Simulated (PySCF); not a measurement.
Orbital gap (eV) of eight silicon and germanium compounds: PBE beside M06-2X, computed with PySCF for isolated molecules in the bases named; differences from unrounded values. The eight are the first of their class met in an unordered collection, after screening for sound electronic states; none was chosen by its value. Each molecule has one DFT geometry for both levels.

| molecule | basis | M06-2X | PBE | difference |
|---|---|---|---|---|
| CH₃F₃O₃Si, SMILES O[Si](O)(O)C(F)(F)F | def2-TZVP | 11.65 | 6.84 | -4.81 |
| CH9NSi4, SMILES [SiH3][Si@@H]1[SiH2]N=C[SiH2]1 | def2-TZVP | 7.32 | 2.99 | -4.33 |
| C2H9FOSi2, SMILES O[C@H]([SiH3])C[SiH2]F | def2-TZVP | 9.57 | 5.16 | -4.41 |
| FH7N2Si2, SMILES F[SiH2]N[SiH2]N | def2-TZVP | 9.90 | 5.62 | -4.28 |
| ClFH₃NOSi, SMILES N[Si@@](O)(F)Cl | def2-TZVP | 10.72 | 6.21 | -4.51 |
| C2H7FOSi2, SMILES C[Si@H](F)C(=O)[SiH3] | def2-TZVP | 6.81 | 2.03 | -4.78 |
| C₃H₆O₂Si, SMILES C=C1OC([SiH3])O1 | def2-TZVP | 8.47 | 4.36 | -4.10 |
| N-methyl-N-silylpropan-2-amine (C4H13NSi), SMILES CC(C)N(C)[SiH3] | def2-TZVP | 8.85 | 4.74 | -4.11 |

PBE lies below M06-2X in 8 and above it in 0 of the eight; the mean signed difference is -4.42 and the largest -4.81 eV.
